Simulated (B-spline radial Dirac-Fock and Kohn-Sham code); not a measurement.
**Cm³⁺: eigenvalues, ΔSCF and the reference**

System: curium as Cm³⁺, 1s2 2s2 2p6 3s2 3p6 3d10 4s2 4p6 4d10 4f14 5s2 5p6 5d10 5f7 6s2 6p6.

The density-functional columns are spherical, spin-unpolarised Dirac-Kohn-Sham results without Breit or QED terms: −ε is minus the orbital energy of the initial state and ΔSCF the difference of two total energies. The reference in the last column comes from ΔSCF Dirac-Fock with Breit, self-energy and vacuum polarisation, finite nucleus, configuration average. All numbers are from a radial atomic solver, in eV; a selection of levels is shown. For the 1s level of heavy atoms much of the gap between ΔSCF and the reference is the Breit and QED part, -855.9 eV here; for other levels the error of the functional can be larger.

| level | LDA −ε | LDA ΔSCF | PBE −ε | PBE ΔSCF | Dirac-Fock |
| --- | --- | --- | --- | --- | --- |
| K | 128293.4 | 129120.9 | 128385.9 | 129216.9 | 128264.1 |
| L1 | 24381.0 | 24541.4 | 24396.5 | 24556.5 | 24566.4 |
| L2 | 23582.9 | 23794.9 | 23590.9 | 23802.7 | 23686.6 |
| L3 | 18848.8 | 19008.3 | 18851.9 | 19011.1 | 19004.2 |
| M1 | 6258.9 | 6307.4 | 6263.1 | 6311.4 | 6379.8 |
| M2 | 5887.0 | 5940.0 | 5888.8 | 5941.7 | 5981.2 |
| M3 | 4784.2 | 4828.7 | 4784.7 | 4829.1 | 4881.2 |
| M4 | 4189.8 | 4243.9 | 4189.5 | 4243.6 | 4261.4 |
| M5 | 3971.4 | 4022.7 | 3971.1 | 4022.3 | 4046.5 |
| N1 | 1653.5 | 1675.0 | 1655.4 | 1676.9 | 1725.9 |
| N2 | 1482.3 | 1504.0 | 1483.2 | 1504.8 | 1543.3 |
| N3 | 1188.3 | 1207.7 | 1189.1 | 1208.5 | 1247.8 |
| N4 | 914.5 | 934.2 | 914.6 | 934.3 | 958.7 |
| N5 | 861.2 | 880.3 | 861.3 | 880.4 | 905.2 |
| N6 | 500.4 | 520.5 | 499.9 | 520.0 | 522.7 |
| N7 | 486.0 | 505.8 | 485.5 | 505.3 | 508.7 |
| O1 | 395.7 | 406.9 | 395.4 | 406.6 | 423.8 |
| O2 | 326.6 | 337.5 | 326.1 | 337.0 | 348.7 |
| O3 | 252.9 | 263.0 | 252.9 | 263.0 | 276.3 |
| O4 | 151.1 | 160.6 | 150.9 | 160.4 | 163.6 |
| O5 | 140.1 | 149.4 | 140.0 | 149.3 | 152.7 |
| O6,7 | 30.71 | 38.27 | 30.45 | 38.01 | 35.05 |
| P1 | 79.87 | 87.00 | 79.51 | 86.63 | 88.94 |
| P2 | 59.22 | 65.93 | 58.85 | 65.54 | 64.35 |
| P3 | 46.94 | 53.04 | 46.67 | 52.75 | 51.56 |

Question: Order the estimates of the K (1s) level by their distance from the Dirac-Fock value, nearest first.
A. LDA −ε
B. PBE −ε
C. PBE ΔSCF
D. LDA ΔSCF

Answer: A (29.3 eV), B (121.8 eV), D (856.9 eV), C (952.8 eV).

An eigenvalue near the reference for a deep level is a cancellation of errors: it lacks relaxation, carries self-interaction and omits Breit and QED terms.

Values without a named source are computed, but for edge energies of neutral atoms, which are taken from tables.
